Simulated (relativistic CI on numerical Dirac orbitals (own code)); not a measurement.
Level scheme of Bh87+

These numbers are calculated, not measured: Dirac-Coulomb-Breit CI, KLI orbitals optimised for each configuration, model QED, unscaled Slater integrals (own radial code, finite nucleus).

Configuration list (outside the closed core [Ne]): 3s2 3p6 3d2, 3s2 3p5 3d3, 3s 3p6 3d3, 3s2 3p6 3d 4s, 3s2 3p6 3d 4p, 3s2 3p6 3d 4d, 3s2 3p5 3d2 4s, 3s2 3p6 3d 4f, 3s2 3p5 3d2 4p, 3s2 3p6 4s2, 3s2 3p6 4s 4p, 3p6 3d4, 3p5 3d5, 3p5 3d4 4s. Double excitations out of closed p, d and f shells are left out; levels of such configurations are missing from the list, as are those of other unlisted configurations, and high levels can miss mixing partners. These lack a partner that the ground configuration has and come out too high: 3s2 3p5 3d2 4p.

The lowest level is 3s2 3p6 3d2 3F_2, with 69 % of that term; Hund's rules for 3s2 3p6 3d2 give 3F with J = 2, in agreement.

```
No.  Configuration  Term  J   E (eV)    %  Lifetime (s)         jj configuration (%)
  1    3s2 3p6 3d2    3F  2    0.000   69                              3d3/2^2 (100)
  2    3s2 3p6 3d2    3P  0   41.824   63      1.73e-02                3d3/2^2 (100)
  3    3s2 3p6 3d2    3F  3  413.560  100      1.57e-09            3d3/2 3d5/2 (100)
  4    3s2 3p6 3d2    3P  2  430.466   50      3.46e-09            3d3/2 3d5/2 (100)
  5    3s2 3p6 3d2    1G  4  434.993   77      3.06e-06            3d3/2 3d5/2 (100)
  6    3s2 3p6 3d2    3P  1  440.700  100      2.45e-09            3d3/2 3d5/2 (100)
  7    3p5 3d3(2D)   3D°  2  450.951   28      2.92e-11        3p3/2^3 3d3/2^3 (100)
  8    3p5 3d3(2D)   3P°  1  463.634   25      1.58e-11         3p3/2^3 3d3/2^3 (99)
  9    3p5 3d3(2D)   3F°  3  465.958   26      5.95e-11        3p3/2^3 3d3/2^3 (100)
 10    3p5 3d3(2D)   3P°  0  467.066   53      2.47e-05        3p3/2^3 3d3/2^3 (100)
 11    3s2 3p6 3d2    3F  4  839.547   77      1.23e-09                3d5/2^2 (100)
 12    3p5 3d3(4F)   5F°  3  848.034   37      3.50e-11  3p3/2^3 3d3/2^2 3d5/2 (100)
 13    3s2 3p6 3d2    1D  2  855.472   48      1.20e-09                3d5/2^2 (100)
 14    3p5 3d3(4F)   5G°  4  856.266   33      7.64e-11  3p3/2^3 3d3/2^2 3d5/2 (100)
 15    3p5 3d3(2P)   3P°  2  859.904   22      4.65e-11  3p3/2^3 3d3/2^2 3d5/2 (100)
 16    3p5 3d3(2G)   3H°  6  864.713   41      2.92e-02  3p3/2^3 3d3/2^2 3d5/2 (100)
 17    3p5 3d3(4F)   5D°  2  867.148   38      1.15e-11   3p3/2^3 3d3/2^2 3d5/2 (99)
 18    3p5 3d3(2F)   3G°  5  867.284   35      3.55e-11  3p3/2^3 3d3/2^2 3d5/2 (100)
 19    3p5 3d3(4F)   5D°  1  868.237   39      1.43e-11  3p3/2^3 3d3/2^2 3d5/2 (100)
 20    3p5 3d3(4F)   3G°  3  871.076   42      3.56e-11  3p3/2^3 3d3/2^2 3d5/2 (100)
 21    3p5 3d3(2H)   3H°  4  871.096   26      3.25e-11  3p3/2^3 3d3/2^2 3d5/2 (100)
 22    3p5 3d3(4F)   5D°  0  872.010   42      3.16e-11   3p3/2^3 3d3/2^2 3d5/2 (99)
 23    3p5 3d3(4F)   3G°  4  880.874   37      9.16e-11  3p3/2^3 3d3/2^2 3d5/2 (100)
 24    3p5 3d3(4P)   3D°  2  885.453   34      2.80e-11  3p3/2^3 3d3/2^2 3d5/2 (100)
 25    3p5 3d3(2P)   3S°  1  887.662   31      9.91e-12  3p3/2^3 3d3/2^2 3d5/2 (100)
 26    3p5 3d3(2G)   3G°  3  888.843   27      1.77e-11   3p3/2^3 3d3/2^2 3d5/2 (99)
 27    3p5 3d3(2G)   1H°  5  892.128   33      8.00e-11  3p3/2^3 3d3/2^2 3d5/2 (100)
 28    3s2 3p6 3d2    1S  0  895.160   63      1.05e-09                3d5/2^2 (100)
 29    3p5 3d3(2D)   3F°  4  917.233   48      7.12e-11  3p3/2^3 3d3/2^2 3d5/2 (100)
 30    3p5 3d3(2D)   3P°  2  924.414   26      9.08e-13  3p3/2^3 3d3/2^2 3d5/2 (100)
```

Energies count from the lowest computed level; ° marks odd parity; lifetimes are radiative, by E1, M1, E2, M2, E3 decay to levels of this space only. Percentages are summed over parent terms; the parents shown are those of the largest component, closed shells are left out there. Filled j subshells are mostly left out of the jj labels.

The mean weight of the leading LS term, summed over parents, in these 30 levels is 46 %, and that of the leading jj configuration (from the same eigenvectors) 100 %, so jj coupling describes them better and the LS labels are nominal.

At this charge energies of transitions that change n are usually good to better than 1 %, and those within a shell (Δn = 0) to a few per cent.

LS names give the leading component of a level, which can be under half, so a name can repeat, a term be missing and a line seem to break the LS rules.

Timing: the run behind this took 1.4 s of wall time on one thread of Arm Neoverse N1. The host was shared, so the time is rough.
